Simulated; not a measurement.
Coupled-cluster diagnostics for the cluster Sc₂N₂.

Geometry of the singlet (r2SCAN-D4/def2-SVP):

```tsv
atom	x (Å)	y (Å)	z (Å)
Sc1	-1.389	-0.001	-0.069
Sc2	0.795	-0.018	1.648
N3	-0.003	0.014	-1.361
N4	0.597	0.006	-0.218
```

Correlated methods freeze 12 core orbitals; core or outer-core shells of Sc are correlated, in sets that lack core-valence functions. No other spin state of charge 0 was run. Another isomer (singlet) lies 2.09 eV lower at PBE0-D4/def2-TZVP; other spin states weren't run for this one.

Question: Estimate the CCSD(T) correlation energy, the shares of MP2 and (T), T1 and the reference's ⟨S²⟩ for: charge 0, singlet, own geometry in def2-TZVPP; and the rough time on 4 threads of Arm Neoverse V2 on a shared host.

Answer: 
```tsv
state	basis	correlation (eV)	MP2 share (%)	(T) share (%)	T1	⟨S²⟩ (pure)	wall time	remarks
charge 0, singlet, own geometry	def2-TZVPP	-30.292	96.3	7.0	0.037	0.00 (0.00)	92 s	restricted SCF unstable
```
Customary marks for T1 are 0.02 (closed shells), 0.045 (open shells) and about 0.05 (3d metals). T1 exceeds 0.02 in 1 of 1 rows and 0.045 in 0; the higher it lies, the less the single-reference result can be trusted.
